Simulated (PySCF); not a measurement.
Here is a job for PySCF.
```python
from pyscf import gto, scf, dft

mol = gto.M(
    atom='''
C    -0.01669866   -0.14473260    2.05451619
C    -0.00572650   -0.05021694    0.70569704
C     0.00420741    0.03413279   -0.51310411
C     0.01585773    0.13725248   -1.95067878
H    -0.94506085   -0.19981979    2.59400011
H     0.90273351   -0.16585290    2.61141141
H    -0.00059800    1.18728795   -2.25276024
H     0.91722312   -0.32377874   -2.35724285
H    -0.86013765   -0.35645090   -2.37399048
''',
    basis='sto-3g',
    spin=1,
    verbose=4,
)

mf = dft.UKS(mol)
mf.xc = 'pbe'
mf.kernel()
mf.analyze()
```

### Question
Estimate the HOMO energy that PBE/STO-3G in PySCF returns for this input.

### Answer
-2.39 eV

### Question
What number of basis functions does PBE/STO-3G give?

### Answer
25

### Question
What nuclear repulsion energy does PBE/STO-3G give?

### Answer
94.5882 Eh

The HOMO energy is that of the highest occupied spin-up orbital in the state on which the SCF converged, which isn't shown to be the lowest. The number of basis functions and the nuclear repulsion don't depend on the state or the functional.
